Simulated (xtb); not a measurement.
xtb input (GFN-FF):

```bash
xtb mol.xyz --gfnff --opt tight --chrg 0 --uhf 1
```
mol.xyz:
```
5

C     -1.09455218    -0.09114862    -0.01737528
Si     0.61143944    -0.03857235     0.00849089
H     -1.66910789     0.83060455    -0.01332855
H     -1.66876893    -1.00704325    -0.03827929
H      1.34503774     1.26334325     0.03698700
```

End of the output:

```
         :::::::::::::::::::::::::::::::::::::::::::::::::::::
         ::                     SUMMARY                     ::
         :::::::::::::::::::::::::::::::::::::::::::::::::::::
         :: total energy              -0.588541647611 Eh    ::
         :: gradient norm              0.000083980415 Eh/a0 ::
         ::.................................................::
         :: bond energy               -0.611835788256 Eh    ::
         :: angle energy               0.000382828005 Eh    ::
         :: torsion energy             0.000000000000 Eh    ::
         :: repulsion energy           0.025958868713 Eh    ::
         :: electrostat energy        -0.001670947531 Eh    ::
         :: dispersion energy         -0.001375028440 Eh    ::
         :: HB energy                  0.000000000000 Eh    ::
         :: XB energy                  0.000000000000 Eh    ::
         :: bonded atm energy         -0.000001580102 Eh    ::
         :: external energy            0.000000000000 Eh    ::
         :: add. restraining           0.000000000000 Eh    ::
         :: total charge              -0.000000000000 e     ::
         :::::::::::::::::::::::::::::::::::::::::::::::::::::

           -------------------------------------------------
          |                Property Printout                |
           -------------------------------------------------

molecular dipole:
                 x           y           z       tot (Debye)
 q only:       -0.010       0.011      -0.000       0.038
           -------------------------------------------------
          |                Geometry Summary                 |
           -------------------------------------------------

      molecular mass/u    :       43.1200569
   center of mass at/Å    :        0.1385124      -0.0975628       0.0007172
  moments of inertia/u·Å² :        0.3643761E+01   0.3389971E+02   0.3754347E+02
rotational constants/cm⁻¹ :        0.4626437E+01   0.4972795E+00   0.4490163E+00

 * 4 selected distances

     #   Z          #   Z                                           value/Å
     1   6 C        2  14 Si                                      1.7922345 (max)
     1   6 C        3   1 H                                       1.0671341
     1   6 C        4   1 H                                       1.0667475 (min)
     2  14 Si       5   1 H                                       1.4302369

 * 3 distinct bonds (by element types)

   Z      Z             #   av. dist./Å        max./Å        min./Å
   1 H    6 C           2     1.0669408     1.0671341     1.0667475
   1 H   14 Si          1     1.4302369     1.4302369     1.4302369
   6 C   14 Si          1     1.7922345     1.7922345     1.7922345

optimized geometry written to: xtbopt.xyz

           -------------------------------------------------
          | TOTAL ENERGY               -0.588541647611 Eh   |
          | GRADIENT NORM               0.000083980415 Eh/α |
           -------------------------------------------------
########################################################################
[WARNING] Runtime exception occurred
-1- gfnff_setup: Could not read topology file.
########################################################################
Note: The following floating-point exceptions are signalling: IEEE_UNDERFLOW_FLAG IEEE_DENORMAL
normal termination of xtb

------------------------------------------------------------------------
------------------------------------------------------------------------
 total:
 SCF:
 ANC optimizer:
```
